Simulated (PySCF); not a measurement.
# Ionisation energy of Am⁶⁰⁺ by level of theory

Am⁶⁰⁺ [Ar] 3d10 4s2 4p5 [4p1/2^2 4p3/2^3, M_J = 3/2] → Am⁶¹⁺ [Ar] 3d10 4s2 4p4 [4p1/2^2 4p3/2^2, M_J = 2], as a difference of total energies. Calculation: PySCF 2.14, in an even-tempered Gaussian basis (16 s from 11 bohr⁻², ratio 2.8; 14 p from 14 bohr⁻², ratio 2.8; 8 d from 24 bohr⁻², ratio 2.8; 4 f from 60 bohr⁻², ratio 3); the two-component X2C-1e Hamiltonian. Correlated levels: [Ne] frozen; the 78 highest virtual spinors dropped. "Screened" scales the spin-orbit matrix elements by Boettger's factors to mimic the two-electron term; Breit and QED terms are absent.

```csv
method,ionisation energy (eV)
GHF (spin-free),4120.0
GMP2 (spin-free),4121.5
GHF (screened spin-orbit),4024.9
GMP2 (screened spin-orbit),4026.3
```

Breit and QED terms and the two-electron picture change are absent.

The spin-free rows relax to the high-spin LS determinant and lack the spin-orbit shift.

The labels give the starting determinants; with spin-orbit coupling the two ends relaxed to ⟨J²⟩ = 3.75, ⟨L²⟩ = 2.21, ⟨S²⟩ = 0.96 and ⟨J²⟩ = 6.00, ⟨L²⟩ = 3.47, ⟨S²⟩ = 1.54.

For comparison: 4033 ± 10 eV (theoretical estimate listed by NIST; NIST Atomic Spectra Database, ionization energies).
